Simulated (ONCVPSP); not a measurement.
# Am ONCV: all-electron and pseudo phase curves

ONCVPSP 4.0.1 input, shortened (lines: element, Z, core and valence counts, functional; n l f; lmax; l rc ep ncon nbas qcut; lloc lpopt rc5 dvloc0; l nproj debl; icmod fcfact rcfact), PBE, scalar-relativistic:

```
  Am 95.00   13    4        4      upf
    1    0    2.00
    2    0    2.00
    2    1    6.00
    3    0    2.00
    3    1    6.00
    3    2   10.00
    4    0    2.00
    4    1    6.00
    4    2   10.00
    4    3   14.00
    5    0    2.00
    5    1    6.00
    5    2   10.00
    5    3    7.00
    6    0    2.00
    6    1    6.00
    7    0    2.00
    3
    0    2.30    0.00    5    9    5.90
    1    1.70    0.00    4    8    4.70
    2    2.10    0.27    5   10    4.00
    3    1.70    0.00    5   10   12.00
    4    5    1.55    3.00
    0    2    1.00
    1    2    0.70
    2    2    2.70
    3    1    1.70
    2    0.45    0.85
```

In the p channel the program set the typed energies aside and used -0.840, 0.250 Ha. In the d channel the program set the typed energies aside and used 0.050, 2.750 Ha.

The phase is arctan(r·R′/R) of the radial function R(r), unwrapped; energies in Ha, scanned from -3 to 5 Ha. A pole is an energy at which the radial function vanishes at the test radius. The pseudo phase is shifted by a multiple of π to meet the all-electron one at the reference energy, and phase errors are pseudo minus all-electron; the curves can meet again beyond the range given. Levels narrower than the energy grid can be missing from the lists of poles.

```json
{"channel": "s", "radius (bohr)": "2.34", "reference energy (Ha)": "-0.14", "poles, all-electron": "-1.69, 3.33", "poles, pseudo": "-1.69, 3.16, 4.02", "unbroken range about the reference energy with phases within 0.05 rad": "below 3.5", "phase error 1 Ha above the reference energy (rad)": "-0.001"}
{"channel": "p", "radius (bohr)": "1.72", "reference energy (Ha)": "-0.84", "poles, all-electron": "1.66", "poles, pseudo": "1.65", "unbroken range about the reference energy with phases within 0.05 rad": "below 4.2", "phase error 1 Ha above the reference energy (rad)": "+0.000"}
{"channel": "d", "radius (bohr)": "2.13", "reference energy (Ha)": "0.05", "poles, all-electron": "1.97", "poles, pseudo": "1.97", "unbroken range about the reference energy with phases within 0.05 rad": "below 4.2", "phase error 1 Ha above the reference energy (rad)": "-0.001"}
{"channel": "f", "radius (bohr)": "1.72", "reference energy (Ha)": "-0.09", "poles, all-electron": "0.56", "poles, pseudo": "0.58", "unbroken range about the reference energy with phases within 0.05 rad": "below 1.8", "phase error 1 Ha above the reference energy (rad)": "+0.013"}
```

Note: no bound ghost flagged; GHOST(+) flagged for s at 104.9 eV, p at 182.8 eV.

Phases in the p channel:

| E (Ha) | all-electron | pseudo |
| --- | --- | --- |
| -2.98 | 1.026 | 1.025 |
| -2.76 | 0.956 | 0.954 |
| -2.54 | 0.861 | 0.860 |
| -2.32 | 0.731 | 0.730 |
| -2.10 | 0.546 | 0.545 |
| -1.88 | 0.288 | 0.287 |
| -1.66 | -0.043 | -0.044 |
| -1.44 | -0.395 | -0.395 |
| -1.22 | -0.694 | -0.694 |
| -1.00 | -0.914 | -0.914 |
| -0.78 | -1.070 | -1.070 |
| -0.56 | -1.182 | -1.182 |
| -0.34 | -1.265 | -1.265 |
| -0.12 | -1.328 | -1.328 |
| 0.10 | -1.378 | -1.378 |
| 0.32 | -1.419 | -1.419 |
| 0.54 | -1.453 | -1.453 |
| 0.76 | -1.482 | -1.482 |
| 0.98 | -1.508 | -1.508 |
| 1.20 | -1.530 | -1.530 |
| 1.42 | -1.551 | -1.551 |
| 1.64 | -1.570 | -1.570 |
| 1.86 | -1.587 | -1.588 |
| 2.08 | -1.605 | -1.605 |
| 2.30 | -1.621 | -1.623 |
| 2.52 | -1.638 | -1.640 |
| 2.74 | -1.654 | -1.657 |
| 2.96 | -1.671 | -1.676 |
| 3.18 | -1.689 | -1.696 |
| 3.40 | -1.708 | -1.718 |
| 3.62 | -1.729 | -1.744 |
| 3.84 | -1.752 | -1.774 |
| 4.06 | -1.777 | -1.811 |
| 4.28 | -1.807 | -1.860 |
| 4.50 | -1.843 | -1.930 |
| 4.72 | -1.886 | -2.039 |
| 4.94 | -1.940 | -2.235 |

The phases are scanned on a grid, which can step over a narrow ghost, so a range of agreement may be shorter than given.

The ONCVPSP run behind this took 5.3 s of wall time on one thread (processor not recorded).
